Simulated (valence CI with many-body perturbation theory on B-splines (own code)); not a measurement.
## Ac LXXIV: what each term of the Hamiltonian does

Computed by configuration interaction combined with many-body perturbation theory (CI+MBPT): six valence electrons over a frozen Dirac-Fock core [Ne], a basis of 9 s, 9 p, 8 d, 6 f, 3 g, 1 h functions for each j, with the one-electron correlation potential Σ1, the two-electron term Σ2, the three-electron term Σ3, Breit, model QED; selected CI, second order for the rest, scaled by the run's own slope (own B-spline code, finite nucleus).

No measured spectrum was set against this ion. As an estimate, large intervals hold to a few tenths of a per cent, small ones and those within an open d or f shell to about a per cent. Among the levels kept, up to 1200 cm⁻¹ of a level comes from second order outside the variational space, and about a tenth of that is noise between levels of different J, which matters for small intervals.

Each rung adds one term. CI alone is the Dirac-Coulomb CI over the frozen core; QED comes last and gives the full result, which names the levels. Energies are above (3s^2 3p1/2^2 3p3/2^2) J=2 on the same rung, in eV.

Levels are named by their leading jj configuration (3d3/2^4 stands for four electrons in 3d with j = 3/2), which in mixed levels can hold well under half, so a name can repeat and another be missing. Letters in brackets count levels of one name in rising energy.

```csv
Level,CI alone,+ Σ1,+ Σ2,+ Σ3,+ Breit,Full
(3s^2 3p1/2^2 3p3/2^2) J=0,24.3,24.3,24.3,24.3,25.3,25.2
(3s^2 3p1/2^2 3p3/2 3d3/2) J=2,302.5,302.2,301.8,301.5,300.8,298.7
(3s^2 3p1/2^2 3p3/2 3d3/2) J=1,313.8,313.5,313.0,312.7,312.2,310.2
(3s^2 3p1/2^2 3p3/2 3d3/2) J=3,314.9,314.6,314.2,313.9,312.2,310.2
(3s^2 3p1/2^2 3p3/2 3d3/2) J=0,312.8,312.5,312.1,311.8,312.5,310.4
(3s^2 3p1/2^2 3p3/2 3d5/2) J=4,500.3,500.2,499.9,499.5,493.6,492.0
(3s^2 3p1/2^2 3p3/2 3d5/2) J=2,510.5,510.4,509.9,509.5,504.4,502.8
(3s^2 3p1/2^2 3p3/2 3d5/2) J=3,533.5,533.4,532.7,532.1,526.6,525.0
(3s^2 3p1/2^2 3p3/2 3d5/2) J=1,547.1,547.0,546.4,545.8,541.7,540.1
(3s^2 3p1/2^2 3d3/2^2) J=2,618.0,617.4,616.6,615.9,614.6,610.4
(3s^2 3p1/2^2 3d3/2^2) J=0,648.5,647.9,647.1,646.4,646.9,642.7
(3s^2 3p1/2^2 3d3/2 3d5/2) J=3,822.5,822.1,821.2,820.4,814.4,810.7
(3s^2 3p1/2^2 3d3/2 3d5/2) J=2,836.1,835.7,834.7,834.0,828.2,824.5
(3s^2 3p1/2^2 3d3/2 3d5/2) J=4,843.4,843.0,842.1,841.2,833.6,829.9
(3s^2 3p1/2^2 3d3/2 3d5/2) J=1,841.6,841.2,840.2,839.5,835.4,831.7
(3s^2 3p1/2 3p3/2^3) J=1,871.4,871.8,872.1,872.1,862.9,863.4
(3s^2 3p1/2 3p3/2^3) J=2,883.8,884.1,884.4,884.3,874.3,874.8
(3s^2 3p1/2^2 3d5/2^2) J=4,1038.1,1038.0,1036.9,1036.0,1025.0,1021.7
(3s^2 3p1/2^2 3d5/2^2) J=2,1049.1,1049.0,1047.8,1046.9,1037.4,1034.2
(3s^2 3p1/2^2 3d5/2^2) J=0,1079.8,1079.7,1078.7,1077.8,1070.4,1067.1
(3s 3p1/2^2 3p3/2^3) J=2,1122.5,1122.5,1122.4,1122.6,1119.2,1112.1
(3s^2 3p1/2 3p3/2^2 3d3/2) J=1 [a],1143.8,1143.8,1143.7,1143.7,1137.5,1133.2
(3s^2 3p1/2 3p3/2^2 3d3/2) J=2 [a],1161.8,1161.8,1161.8,1161.5,1150.7,1149.1
(3s^2 3p1/2 3p3/2^2 3d3/2) J=0,1163.5,1163.5,1163.5,1163.2,1152.8,1151.2
(3s^2 3p1/2 3p3/2^2 3d3/2) J=1 [b],1167.5,1167.5,1167.4,1167.2,1158.6,1155.4
(3s^2 3p1/2 3p3/2^2 3d3/2) J=3 [a],1172.8,1172.8,1172.7,1172.5,1160.4,1158.8
(3s^2 3p1/2 3p3/2^2 3d3/2) J=4,1182.7,1182.7,1182.6,1182.3,1169.0,1167.5
(3s^2 3p1/2 3p3/2^2 3d3/2) J=2 [b],1198.9,1198.9,1198.8,1198.4,1187.6,1186.0
(3s^2 3p1/2 3p3/2^2 3d3/2) J=3 [b],1217.6,1217.6,1217.1,1216.6,1205.1,1203.5
(3s^2 3p1/2 3p3/2^2 3d3/2) J=2 [c],1228.4,1228.4,1227.7,1227.2,1217.4,1215.1
(3s^2 3p1/2 3p3/2^2 3d3/2) J=1 [c],1236.6,1236.7,1235.9,1235.5,1226.2,1223.9
```

Q: How does the ionisation energy move along the ladder, and which term matters most?

A: CI alone 9303.0, + Σ1 9303.9, + Σ2 9304.3, + Σ3 9303.4, + Breit 9293.9, + QED 9292.3 eV. The largest step is Breit, -9.5 eV. NIST lists 9290 ± 90 eV (theoretical).

The calculation behind this took 7.6 min of wall time on one thread of Intel Xeon at 2.3 GHz. The host was shared with other jobs.
